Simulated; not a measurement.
Problem. Coulomb parameter of the 3d shell of the iron ion Fe2+ in the model configuration [Ar] 3d5 4s1, as a second difference U = [E(n + 0.25) + E(n - 0.25) - 2 E(n)] / (0.25)^2 with all orbitals relaxed. "Bare": the charge of the atom changes with n. "Screened": the 4s shell takes up the change at fixed total charge, which measures U(3d,3d) + U(4s,4s) - 2 U(3d,4s). All-electron calculation, scalar-relativistic Kohn-Sham, PBE, spin-unpolarised, spherical densities, point nucleus. Program: a radial shooting solver on a logarithmic mesh with Libxc functionals. Estimate both.

Solution. U(bare) = 17.440 eV, U(screened by 4s) = 4.355 eV, against the Slater integral F0(3d,3d) = 24.927 eV with frozen orbitals.

Cost: 5 timed runs behind this took 0.06 to 0.07 s of wall time each (median 0.07 s), on one thread (processor not recorded).
